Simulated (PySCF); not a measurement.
**Working out the ionisation energy of Po⁺**

Po⁺ [Xe] 4f14 5d10 6s2 6p3 (4S) → Po²⁺ [Xe] 4f14 5d10 6s2 6p2 (3P). Calculation: PySCF 2.14, in ANO-RCC-VTZP; the spin-free X2C one-electron Hamiltonian (Gaussian nucleus). Frozen: [Xe] 4f14 5d10. Energies in hartree (1 hartree = 27.21139 eV):

| part | Po⁺ (lower) | Po²⁺ (upper) |
| --- | --- | --- |
| UHF | -22190.356948 | -22189.713597 |
| CCSD correlation | -0.062297 | -0.048276 |
| (T) | -0.001603 | -0.000831 |

Question: What does Hartree-Fock give?

Answer: (-22189.713597) − (-22190.356948) = 0.643351 hartree = 17.506 eV.

Question: What do CCSD and CCSD(T) give?

Answer: The CCSD correlation energies differ by 0.014021 hartree = 0.382 eV and the triples by 0.000772 hartree = 0.021 eV, so CCSD gives 17.888 eV and CCSD(T) 17.909 eV.

Reference: 19.3 ± 1.7 eV (semi-empirical (NIST evaluation); NIST Atomic Spectra Database, ionization energies), between the lowest levels; spin-orbit coupling is absent from the calculation.

What remains against the reference includes basis incompleteness, the frozen core and higher excitations.
